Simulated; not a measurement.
A set of 12 reactions (substitution), with CCSD(T)/CBS values in kJ/mol:

```tsv
reaction	ΔE
`OC(O)(O)F` + `N[SiH3]` → `OC(O)(F)N[SiH3]` + H₂O	-11.5
`CCCCCCCCCCO` + H₂S → `CCCCCS` + `CCCCCO`	6.6
`[SiH3]SCS` + `C=C=N` → `C=C=NCS` + `[SiH3]S`	10.9
`C[Si@H]1[SiH2][C@H]1Cl` + `C/N=C/[SeH]` → `C/N=C\[Se]C` + `ClC1[SiH2][SiH2]1`	42.8
`COC1=NC1` + H₂Te → `[TeH]C1=NC1` + CH₃OH	-11.4
`C[O][Sc]([Cl])[Cl]` + `[OH][Zn][O][SiH3]` → `C[O][Zn][O][SiH3]` + `[OH][Sc]([Cl])[Cl]`	23.5
`CC[N](C)[AlH2]` + `[OH][AlH][Cl]` → `C[O][AlH][Cl]` + `C[N](C)[AlH2]`	63.5
`C[S][Zn][NH2]` + `C[O][GeH]([SH])[Cl]` → `C[O][GeH]([Cl])[S]C` + `[NH2][Zn][SH]`	-17.7
`COB(N)OC` + `O[Si]F` → `CO[Si]F` + `COB(N)O`	-3.2
`CC[SiH](O)[SiH3]` + `[OH][Ge][OH]` → `C[O][Ge][OH]` + `C[SiH](O)[SiH3]`	38.0
`[CH3][Ge]([OH])([F])[F]` + `[F][Mg][SH]` → `C[S][Mg][F]` + `[OH][GeH]([F])[F]`	88.1
`B[SiH](F)CC=N` + H₂S → `N=CCS` + `B[SiH2]F`	58.0
```

Calculated with an electronic-structure code (gas phase, PBE0-D4/def2-TZVP geometries, no zero-point term in ΔE). CCSD(T)/CBS is the MP2 limit (def2-TZVPP, def2-QZVPP) plus CCSD(T) − MP2 in def2-TZVPP, frozen cores. This one scheme is used for every species. Double bonds are as drawn, so ΔE can hold a change between cis and trans. DFT in def2-TZVPP. Elements past krypton have def2 core potentials. For Ge, Mg, Sc, Se, Te outer-core shells are correlated without core-valence functions, which leaves a few kJ/mol of doubt a bond. Scalar relativity is left out up to krypton. One conformer a species, not always the lowest. Close contacts that the SMILES don't draw, and that count in the energies: H···Si 1.62 Å in `C[Si@H]1[SiH2][C@H]1Cl`; H···Si 1.61 Å in `ClC1[SiH2][SiH2]1`.

Task: Give the mean, mean absolute and largest difference (level minus CCSD(T)/CBS, kJ/mol) for: r2SCAN-D4, PBE0-D4, ωB97M-V, B2PLYP, PBE0, HF/def2-TZVPP, MP2/def2-TZVPP, CCSD/def2-TZVPP, CCSD(T)/def2-TZVPP, HF/def2-QZVPP, MP2/def2-QZVPP, HF/CBS(def2), MP2/CBS(def2), CCSD/CBS(def2). (An estimate is asked.)

Result: the program gave:
```csv
level,mean,mean absolute,largest
r2SCAN-D4,0.6,4.1,13.6
PBE0-D4,0.5,3.5,12.2
ωB97M-V,1.5,3.4,14.3
B2PLYP,-1.6,5.1,-9.5
PBE0,-0.3,5.4,13.3
HF/def2-TZVPP,-1.8,11.1,25.3
MP2/def2-TZVPP,0.1,1.2,2.7
CCSD/def2-TZVPP,0.4,3.1,9.2
CCSD(T)/def2-TZVPP,0.2,2.2,7.2
HF/def2-QZVPP,-2.0,11.1,24.2
MP2/def2-QZVPP,-0.1,1.7,-5.8
HF/CBS(def2),-2.1,11.1,24.0
MP2/CBS(def2),-0.1,2.6,-8.5
CCSD/CBS(def2),0.2,1.2,2.7
```

The largest T1 diagnostic in the set is 0.016, for `[OH][Zn][O][SiH3]` (customary mark 0.02).

CCSD(T)/CBS is a level of theory with its own doubt, and the functionals carry their triple-zeta basis error, so these figures describe this set and don't rank the functionals.

Wall-clock times of runs on species here (3 to 33 atoms): PBE0-D4/def2-TZVPP single point (47 runs), 0.2 to 8.5 s each on 2 to 10 threads, plus one NVIDIA H100 GPU for 6 of the runs; wB97M-V/def2-TZVPP single point (47 runs), 0.55 to 21 s each on 2 to 10 threads, plus one NVIDIA H100 GPU for 6 of the runs; CCSD(T)/def2-QZVPP single point (11 runs), 1.4 s to 3.2 min each on 2 to 4 threads, plus one NVIDIA H100 GPU for 3 of the runs; PBE0-D4/def2-TZVP vibrational analysis (34 runs), 0.8 s to 5.2 min each on 2 to 8 threads, plus one NVIDIA H100 GPU for one of the runs. They ran on various AMD EPYC, Arm Neoverse and Intel Xeon processors (where recorded). Some hosts and some GPUs were shared, so the times are rough. The program was a development build.
